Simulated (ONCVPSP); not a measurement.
## Bk (Z = 97), ONCV: configuration errors across variants

```
Element                 : berkelium (Bk)
Generator               : ONCVPSP 4.0.1
Type                    : optimised norm-conserving Vanderbilt (ONCV)
Functional              : PBEsol
Relativity              : scalar-relativistic
Frozen core             : [Xe] 4f14 5d10 5f8
Valence charge          : 11
Reference configuration : 6s2 6p6 6d1 7s2
Partial waves           : 6s+7s: rc 2.45 bohr, ncon 4, nbas 8, qcut 5.4 1/bohr, 2 projectors; 6p: rc 2.20 bohr, ncon 5, nbas 8, qcut 6.4 1/bohr, 2 projectors, debl 3.1 Ha; 6d: rc 4.00 bohr, ncon 5, nbas 10, qcut 3.3 1/bohr, 2 projectors, debl 3.8 Ha
Local potential         : polynomial inside 1.45 bohr (lpopt 5, dvloc0 -1 Ha)
Core correction         : polynomial model core, fcfact 0.55
```

All-electron excitation energies from the reference (eV): (1) 6s2 6p6 6d1 7s1 7.289; (2) 6s2 6p6 6d1 7s0 20.282; (3) 6s1 6p6 6d1 7s2 63.530.

A true bound ghost makes a file unfit for plane-wave use even where its test errors are small: the radial tests pick states by their node count and pass the ghost by.

Errors AE − PS in meV (a dash: test not solved or not reliable):

```json
{"change": "base", "(1)": "-37", "(2)": "-208", "(3)": "-1385", "bound ghosts": "s", "GHOST(+) flags above zero": "p, d"}
{"change": "p: debl 1.7", "(1)": "-37", "(2)": "-208", "(3)": "-1382", "bound ghosts": "s", "GHOST(+) flags above zero": "p, d"}
{"change": "p: debl 3", "(1)": "-37", "(2)": "-208", "(3)": "-1385", "bound ghosts": "s", "GHOST(+) flags above zero": "p, d"}
{"change": "p: debl 4.05", "(1)": "-37", "(2)": "-208", "(3)": "-1385", "bound ghosts": "s", "GHOST(+) flags above zero": "p, d"}
```

**Question.** Give the same row for: p: debl 1.

**Answer.** -37, -208, -1380; bound ghosts: s; GHOST(+) flags above zero: p, d.

Time and hardware: 3 timed runs behind this took 7.3 s of wall time each, on one thread (processor not recorded).
